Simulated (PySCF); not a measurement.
# How methods differ on the ionisation energy of Bh¹⁰⁵⁺

Bh¹⁰⁵⁺ 1s2 (1S) → Bh¹⁰⁶⁺ 1s1 (2S), as a difference of total energies. All numbers are calculated (PySCF 2.14, scalar relativity by spin-free X2C-1e, in an uncontracted even-tempered set (15 s from 450 bohr⁻², ratio 2.2; 7 p from 680 bohr⁻², ratio 2.4; 4 d from 2000 bohr⁻², ratio 2.4; 3 f from 3100 bohr⁻², ratio 2.4; 3 g from 4600 bohr⁻², ratio 2.4)). Correlated levels: nothing frozen; virtual orbitals above 40 to 60 times the deepest correlated orbital energy dropped. The calculations carry no spin-orbit coupling.

```tsv
method	ionisation energy (eV)	difference from reference (eV)
UHF	187948.5	+688.5
MP2 (all electrons)	187952.3	+692.3
SCS-MP2 (all electrons)	187953.0	+693.0
CCSD (all electrons)	187952.3	+692.3
```

Reference: 187260 ± 12 eV (theoretical estimate listed by NIST; NIST Atomic Spectra Database, ionization energies).

For this ion Breit and QED terms and the two-electron picture change, all absent here, outweigh the differences among the correlated methods.

With two correlated electrons CCSD is exact in that space.
